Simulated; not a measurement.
These are the eigenvalues of the occupied orbitals of an atom or ion with whole-number occupations (eV). Calculated with a radial shooting solver on a logarithmic mesh with Libxc functionals: Dirac Kohn-Sham, BLYP, spin-unpolarised, spherical densities, finite nucleus; Fermi nuclear charge, rms radius of each element as measured or else 0.836 A^(1/3) + 0.57 fm.

| orbital | eigenvalue |
|---|---|
| 1s1/2 | -133894.7 |
| 2s1/2 | -29758.37 |
| 2p1/2 | -28994.93 |
| 2p3/2 | -24211.02 |
| 3s1/2 | -11160.99 |
| 3p1/2 | -10838.68 |
| 3p3/2 | -9626.062 |
| 3d3/2 | -9161.391 |
| 3d5/2 | -8911.772 |

Which element is it, and in what charge state? The configuration may be excited. Open shells, if any, fill j = l - 1/2 first.

Answer. Z = 96, curium, charge +72: Cm72+ in [Ar] 3d6. The list shows which subshells hold electrons but not how many an open one holds; the 1s level, -4920.5 hartree, gives Z - s = 99.2 by -(Z - s)^2/2, which with screening and relativity narrows Z to a few neighbours, and the depths of the outer levels then fix element, charge and occupations together.

Run time: the run behind this took 0.09 s of wall time on one thread (processor not recorded).
